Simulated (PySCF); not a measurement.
C4H8, charge +1, doublet, at a GFN2-xTB geometry (a state made from the parent by changing its charge; the spin is typed, not shown lowest).

The PySCF input:
```python
from pyscf import gto, scf, cc

mol = gto.M(
    atom='''
C    -1.136745   -0.864288    0.118182
C    -0.008362    0.060106    0.006648
C     1.339796   -0.443109   -0.254684
C    -0.219885    1.422442    0.149118
H    -1.339770   -1.037551    1.186133
H    -0.933353   -1.836650   -0.326099
H    -2.065288   -0.437385   -0.266777
H     1.461970   -1.487875    0.026435
H     2.115320    0.183192    0.189373
H     1.524733   -0.390641   -1.338853
H     0.564025    2.139690   -0.046927
H    -1.176459    1.816314    0.461124
''',
    basis='6-31g',
    charge=1,
    spin=1,
    verbose=4,
)

mf = scf.UHF(mol)
mf.kernel()

mycc = cc.CCSD(mf)
mycc.level_shift = 0.2
mycc.kernel()
et = mycc.ccsd_t()
print('E(CCSD(T)) = %.10f' % (mycc.e_tot + et))
```

What is the computed SCF-reference Mulliken (on the basis functions themselves) charges in atom order (CCSD(T)/6-31G (PySCF))?

C1 -0.59, C2 0.23, C3 -0.59, C4 -0.23, H5 0.28, H6 0.26, H7 0.26, H8 0.26, H9 0.25, H10 0.28, H11 0.29, H12 0.28

Predict the SCF-reference <S^2> from CCSD(T)/6-31G.

0.756

What is the computed MP2 correlation energy (CCSD(T)/6-31G)?

-0.3284 Eh

What is the computed nuclear repulsion energy (CCSD(T)/6-31G)?

120.2758 Eh

What total energy does CCSD(T)/6-31G give?

-156.1540 Eh

What SCF-reference HOMO energy does CCSD(T)/6-31G give?

-17.52 eV

These values belong to the state on which the SCF converged, which isn't shown to be the lowest.
